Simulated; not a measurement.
Trend from Li to Fr: ionisation energy by Delta-SCF between NIST ground configurations, and size. Calculated with a radial shooting solver on a logarithmic mesh with Libxc functionals: Dirac Kohn-Sham, PBE, spin-unpolarised, spherical densities, finite nucleus; Fermi nuclear charge, rms radius of each element as measured or else 0.836 A^(1/3) + 0.57 fm.

Li: configuration [He] 2s1; IE (eV) 5.296; NIST (eV) 5.392; kind exp.; outermost 2s1/2; <r> outermost (bohr) 3.91
K: configuration [Ar] 4s1; IE (eV) 4.314; NIST (eV) 4.341; kind exp.; outermost 4s1/2; <r> outermost (bohr) 5.01
Rb: configuration [Kr] 5s1; IE (eV) 4.153; NIST (eV) 4.177; kind exp.; outermost 5s1/2; <r> outermost (bohr) 5.25
Cs: configuration [Xe] 6s1; IE (eV) 3.863; NIST (eV) 3.894; kind exp.; outermost 6s1/2; <r> outermost (bohr) 5.69
Fr: configuration [Rn] 7s1; IE (eV) 4.030; NIST (eV) 4.073; kind exp.; outermost 7s1/2; <r> outermost (bohr) 5.52

Reference values: NIST Atomic Spectra Database (exp. = measured, semi-emp. = semi-empirical, theory = theoretical value adopted there). Spin polarisation and multiplet splitting are left out, so open shells lie too high by an amount that depends on their filling.

Beside tabulated values, note that spin-unpolarised runs miss the spin-polarisation part of the exchange energy of open shells.

Run times: 10 timed runs behind this took 0.02 to 0.19 s of wall time each (median 0.11 s), on one thread (processor not recorded).
